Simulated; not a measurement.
Ionisation ladder of lanthanum, from La44+ to La56+. Each ion is in the ground configuration listed by NIST, and IE = E(next ion) - E(this ion), with E = 0 for the bare nucleus. All-electron calculation, scalar-relativistic Kohn-Sham, BLYP, spin-polarised, spherical densities, finite nucleus; open shells are filled with parallel spins first (spin-orbit coupling, left out, can overturn this in heavy ions); Fermi nuclear charge, rms radius 4.855 fm. Program: a radial shooting solver on a logarithmic mesh with Libxc functionals.

\begin{tabular}{lrrrrrrrr}
species & configuration & E (hartree) & IE, Delta-SCF (eV) & -e(HOMO) (eV) & HOMO & IE, NIST (eV) & kind & error (eV) \\ \hline
La44+ & [Ne] 3s2 3p1 & -6657.3089 & 3447.4 & 3404.6 & 3p up & 3515 & theory & -67.6 \\
La45+ & [Ne] 3s2 & -6530.6206 & 3714.7 & 3676.6 & 3s & 3704 & theory & +10.7 \\
La46+ & [Ne] 3s1 & -6394.1091 & 3811.4 & 3772.2 & 3s up & 3800 & theory & +11.4 \\
La47+ & [Ne] & -6254.0446 & 8812.4 & 8694.1 & 2p & 8669 & theory & +143.4 \\
La48+ & [He] 2s2 2p5 & -5930.1944 & 9054.2 & 8936.5 & 2p down & 8914 & theory & +140.2 \\
La49+ & [He] 2s2 2p4 & -5597.4601 & 9292.2 & 9176.9 & 2p down & 9184 & theory & +108.2 \\
La50+ & [He] 2s2 2p3 & -5255.9796 & 9616.0 & 9492.4 & 2p up & 9437 & theory & +179.0 \\
La51+ & [He] 2s2 2p2 & -4902.5971 & 9867.3 & 9744.3 & 2p up & 10136 & theory & -268.7 \\
La52+ & [He] 2s2 2p1 & -4539.9805 & 10114.2 & 9994.1 & 2p up & 10426 & theory & -311.8 \\
La53+ & [He] 2s2 & -4168.2909 & 10810.4 & 10719.5 & 2s & 10789 & theory & +21.4 \\
La54+ & [He] 2s1 & -3771.0147 & 11053.8 & 10960.6 & 2s up & 11033.4 & theory & +20.4 \\
La55+ & [He] & -3364.7936 & 45264 & 44887 & 1s & 45145.0 & theory & +118.5 \\
La56+ & 1s1 & -1701.3894 & 46297 & 45916 & 1s up & 46245.8 & theory & +51.4 \\
\end{tabular}

Reference values: NIST Atomic Spectra Database (exp. = measured, semi-emp. = semi-empirical, theory = theoretical value adopted there). The ionisation energy per charge of the ion left behind rises most, in proportion, at La55+ ([He]), from 200.98 to 808.28 eV. Open shells are spherical and high-spin; term and fine-structure splittings are not resolved. Spin-orbit splitting is averaged out at the scalar-relativistic level.

Time and hardware: 13 timed runs behind this took 0.03 to 0.11 s of wall time each (median 0.07 s), on one thread (processor not recorded).
